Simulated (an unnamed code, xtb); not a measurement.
PBE-D3(BJ) against CCSD(T) for [SiHCl]+, multiplicity 2. Each level is taken at its own relaxed geometries (xtb for GFN1-xTB; the unnamed code for the rest; where no basis is named, def2-TZVP; correlated levels with the program's default frozen cores; DFT functionals carry a dispersion term only where D3 is named).

The structure compared is the lowest at CCSD(T) among those that both levels reach and that pass the checks made (modes over 15 cm⁻¹, clear bonding, no singlet with degenerate open orbitals and, where defined, T1 under 0.022 for singlets or 0.03 for open shells and <S²> within 0.1 of the pure value). Its geometry at CCSD(T):

```xyz
3

Si     0.1087    -0.0282     0.6052
H      1.3706    -0.3555    -0.1374
Cl    -1.4793     0.3836    -0.4678
```
Charge +1, spin multiplicity 2.

```tsv
quantity	GFN1-xTB	LDA/6-31G*	PBE-D3(BJ)	PBE0-D3(BJ)	MP2	CCSD(T)
mean Cl–Si bond (Å)	1.959	1.972	…	1.953	1.953	1.960
mean Si–H bond (Å)	1.499	1.532	…	1.507	1.489	1.500
highest mode (cm⁻¹)	1892	1972	…	2058	2184	2085
harmonic zero-point energy (kcal/mol)	4.42	4.59	…	4.81	5.07	4.86
```

Estimate the withheld PBE-D3(BJ) values from the levels shown.


- mean Cl–Si bond (Å), PBE-D3(BJ): 1.972
- mean Si–H bond (Å), PBE-D3(BJ): 1.523
- highest mode (cm⁻¹), PBE-D3(BJ): 1960
- harmonic zero-point energy (kcal/mol), PBE-D3(BJ): 4.57

PBE-D3(BJ) − CCSD(T): mean Cl–Si bond (Å) +0.012; mean Si–H bond (Å) +0.023; highest mode (cm⁻¹) -125; harmonic zero-point energy (kcal/mol) -0.29.

The ab initio and DFT runs are unrestricted. Only some starts were tried; other isomers or loose complexes may lie lower. Modes are matched by rank, not by symmetry. 

CCSD(T) is a level with limits of its own, so these are differences from it and not errors. Differences are taken before rounding.
Like structures have the same bonds, angles within 12° and torsions within 30°; open shells and d-metal species must also agree within 0.045 Å and 12 % in the top mode, and such a diatomic may not be both longer by over 0.015 Å and stiffer by over 3 % at one level, to screen out the grossest mismatches of electronic state.
GFN1-xTB: This xTB method has no spin polarisation; the multiplicity only sets the occupations.
Bonds are judged by distance (1.2 times the sum of covalent radii, 1.32 for bridging hydrogen, 1.5 where pieces are held stiffly; atoms across a flat four-ring of two O, N, S or halogen bridges, and doubly bridged s-block atoms, are not joined).
